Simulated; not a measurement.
All-electron atom: Po in [Hg] 6p4.

Calculated with a radial shooting solver on a logarithmic mesh with Libxc functionals: scalar-relativistic Kohn-Sham, BLYP, spin-polarised, spherical densities, finite nucleus; open shells are filled with parallel spins first (spin-orbit coupling, left out, can overturn this in heavy ions); Fermi nuclear charge, rms radius 5.5628 fm.

Energy parts (eV):
total: -603727.02
kinetic: 686718.95
electron-nucleus: -1510429.96
Hartree: 230971.72
exchange-correlation: -10987.72

Orbitals (lengths in bohr, moments of r in powers of bohr):
[
 {"orbital": "1s up", "occ.": "1", "eigenvalue (eV)": "-93218.77", "<1/r>": "105.2", "<r>": "0.01554"},
 {"orbital": "1s down", "occ.": "1", "eigenvalue (eV)": "-93218.74", "<1/r>": "105.2", "<r>": "0.01554"},
 {"orbital": "2s up", "occ.": "1", "eigenvalue (eV)": "-16825.97", "<1/r>": "24.73", "<r>": "0.06539"},
 {"orbital": "2s down", "occ.": "1", "eigenvalue (eV)": "-16825.95", "<1/r>": "24.73", "<r>": "0.06539"},
 {"orbital": "2p up", "occ.": "3", "eigenvalue (eV)": "-14359.39", "<1/r>": "21.54", "<r>": "0.05967"},
 {"orbital": "2p down", "occ.": "3", "eigenvalue (eV)": "-14359.37", "<1/r>": "21.54", "<r>": "0.05967"},
 {"orbital": "3s up", "occ.": "1", "eigenvalue (eV)": "-4083.386", "<1/r>": "9.161", "<r>": "0.1687"},
 {"orbital": "3s down", "occ.": "1", "eigenvalue (eV)": "-4083.369", "<1/r>": "9.161", "<r>": "0.1687"},
 {"orbital": "3p up", "occ.": "3", "eigenvalue (eV)": "-3380.809", "<1/r>": "8.241", "<r>": "0.1711"},
 {"orbital": "3p down", "occ.": "3", "eigenvalue (eV)": "-3380.789", "<1/r>": "8.241", "<r>": "0.1711"},
 {"orbital": "3d up", "occ.": "5", "eigenvalue (eV)": "-2684.283", "<1/r>": "7.719", "<r>": "0.1551"},
 {"orbital": "3d down", "occ.": "5", "eigenvalue (eV)": "-2684.265", "<1/r>": "7.719", "<r>": "0.1551"},
 {"orbital": "4s up", "occ.": "1", "eigenvalue (eV)": "-949.1212", "<1/r>": "3.958", "<r>": "0.3702"},
 {"orbital": "4s down", "occ.": "1", "eigenvalue (eV)": "-949.0907", "<1/r>": "3.958", "<r>": "0.3702"},
 {"orbital": "4p up", "occ.": "3", "eigenvalue (eV)": "-718.8653", "<1/r>": "3.546", "<r>": "0.3954"},
 {"orbital": "4p down", "occ.": "3", "eigenvalue (eV)": "-718.8331", "<1/r>": "3.546", "<r>": "0.3954"},
 {"orbital": "4d up", "occ.": "5", "eigenvalue (eV)": "-458.5746", "<1/r>": "3.193", "<r>": "0.4143"},
 {"orbital": "4d down", "occ.": "5", "eigenvalue (eV)": "-458.5386", "<1/r>": "3.193", "<r>": "0.4143"},
 {"orbital": "4f up", "occ.": "7", "eigenvalue (eV)": "-172.8240", "<1/r>": "2.814", "<r>": "0.4291"},
 {"orbital": "4f down", "occ.": "7", "eigenvalue (eV)": "-172.7834", "<1/r>": "2.814", "<r>": "0.4290"},
 {"orbital": "5s up", "occ.": "1", "eigenvalue (eV)": "-171.5245", "<1/r>": "1.694", "<r>": "0.8092"},
 {"orbital": "5s down", "occ.": "1", "eigenvalue (eV)": "-171.4381", "<1/r>": "1.694", "<r>": "0.8092"},
 {"orbital": "5p up", "occ.": "3", "eigenvalue (eV)": "-105.9042", "<1/r>": "1.455", "<r>": "0.9208"},
 {"orbital": "5p down", "occ.": "3", "eigenvalue (eV)": "-105.8200", "<1/r>": "1.455", "<r>": "0.9205"},
 {"orbital": "5d up", "occ.": "5", "eigenvalue (eV)": "-33.0006", "<1/r>": "1.115", "<r>": "1.178"},
 {"orbital": "5d down", "occ.": "5", "eigenvalue (eV)": "-32.8058", "<1/r>": "1.119", "<r>": "1.173"},
 {"orbital": "6s up", "occ.": "1", "eigenvalue (eV)": "-17.1149", "<1/r>": "0.6247", "<r>": "2.059"},
 {"orbital": "6s down", "occ.": "1", "eigenvalue (eV)": "-16.2428", "<1/r>": "0.6295", "<r>": "2.050"},
 {"orbital": "6p up", "occ.": "3", "eigenvalue (eV)": "-5.8609", "<1/r>": "0.4525", "<r>": "2.809"},
 {"orbital": "6p down", "occ.": "1", "eigenvalue (eV)": "-4.9337", "<1/r>": "0.4453", "<r>": "2.877"}
]

The highest occupied level is 6p down at -4.934 eV. Spin moment in Bohr magnetons: 2. The spin density at the nucleus is -9.038 e/bohr^3 (1s -0.671, 2s 0.228, 3s 0.237, 4s 0.119, 5s 0.583, 6s -9.534).

The calculation behind this took 3.3 s of wall time on one thread (processor not recorded).
